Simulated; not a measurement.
Polarisability of the californium ion Cf3+, [Rn] 5f9, at imaginary frequency. Method: scalar-relativistic Kohn-Sham, exchange-only LDA, spin-polarised, spherical densities, finite nucleus; open shells are filled with parallel spins first (spin-orbit coupling, left out, can overturn this in heavy ions); Fermi nuclear charge, rms radius 5.84 fm (estimated from 0.836 A^(1/3) + 0.57 fm); computed with a radial shooting solver on a logarithmic mesh with Libxc functionals. Response by self-consistent Sternheimer equations with the Hartree and adiabatic exchange-only LDA kernel, the relativistic mass of each level held fixed and spin-orbit coupling left out.

w (hartree)  alpha1(iw) (bohr^3)
0.00266                    7.820
0.0143                     7.817
0.0360                     7.802
0.0697                     7.752
0.118                      7.634
0.186                      7.402
0.280                      7.016
0.413                      6.456
0.605                      5.709
0.892                      4.742
1.35                       3.565
2.12                       2.324
3.59                       1.246
6.94                      0.4923
17.5                      0.1123

Static values: alpha1 = 7.820 bohr^3 (1.159 angstrom^3; uncoupled 17.31). C6 = 55.76, triple-dipole C9 = 292.2 atomic units. One-pole (London) frequency 4 C6 / (3 alpha1^2) = 1.216 hartree, against 1.088 for minus the highest occupied eigenvalue.

Timing: the calculation behind this took 4.9 s of wall time on one thread (processor not recorded).
